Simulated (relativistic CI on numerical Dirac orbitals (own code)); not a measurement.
## Bk55+: sensitivity of the levels to the model

Base calculation: Dirac-Coulomb-Breit CI, orbitals from a KLI potential per configuration, QED by a radiative potential, unscaled Slater integrals.

Configuration list (outside the closed core [Ar] 3d10): 4s2 4p6 4d6, 4s2 4p6 4d5 4f, 4s2 4p5 4d7, 4s2 4p5 4d6 4f, 4s 4p6 4d7, 4s 4p6 4d6 4f, 4s2 4p6 4d5 5s, 4s2 4p6 4d4 4f 5s, 4s2 4p6 4d5 5d, 4s 4p6 4d6 5s, 4s2 4p6 4d5 6s, 4p6 4d8, 4p5 4d9, 4p5 4d8 4f, 4s2 4p6 4d4 5s2, 4s2 4p6 4d3 4f 5s2, 4s2 4p5 4d4 4f 5s2, 4s 4p6 4d4 4f 5s2. Double excitations out of closed p, d and f shells are left out; levels of such configurations are missing from the list, as are those of other unlisted configurations, and high levels can miss mixing partners.

Variants: (1) configuration mixing switched off. Shifts of the energy above 4s2 4p6 4d6 3F_4, in cm⁻¹, for the lowest level and the first level of each name with at least 55 % of one term (blank where a level changes its place among those of its configuration and J or its character, or is not in the variant):

| Level | Base | Δ(1) |
| --- | --- | --- |
| 4s2 4p6 4d6 3F_4 | 0 | 0 |
| 4s2 4p6 4d6 3P_0 | 143122 | -8625 |
| 4s2 4p6 4d6 5D_3 | 563330 | -325 |
| 4s2 4p6 4d6 3G_5 | 605874 | +2486 |
| 4s2 4p6 4d6 3H_6 | 606250 | +4143 |
| 4s2 4p6 4d6 3P_1 | 721735 | -3003 |
| 4s2 4p6 4d6 3F_3 | 729212 | -2269 |
| 4s2 4p6 4d6 5D_2 | 1155453 | -2017 |
| 4s2 4p6 4d6 5D_0 | 1170542 | -5257 |
| 4s2 4p6 4d6 3H_5 | 1205379 | +1116 |
| 4s2 4p6 4d6 1I_6 | 1221969 | +2657 |
| 4s2 4p6 4d6 1S_0 | 1525541 | -10971 |
| 4s2 4p5 4d7 3P°_0 | 2695972 | -22214 |

At this charge energies of transitions that change n are usually good to better than 1 %, and those within a shell (Δn = 0) to a few per cent.

Ionisation energy from the two ground configurations alone: base 3393.09 eV. The NIST ASD value (theoretical) is 3393 eV.

LS names give the leading component of a level, which can be under half, so a name can repeat, a term be missing and a line seem to break the LS rules.

Two timed runs behind this needed 12 s of wall time each, on one thread of Intel Xeon Platinum 8375C (Ice Lake). The hosts were shared with other jobs, which can slow a run.
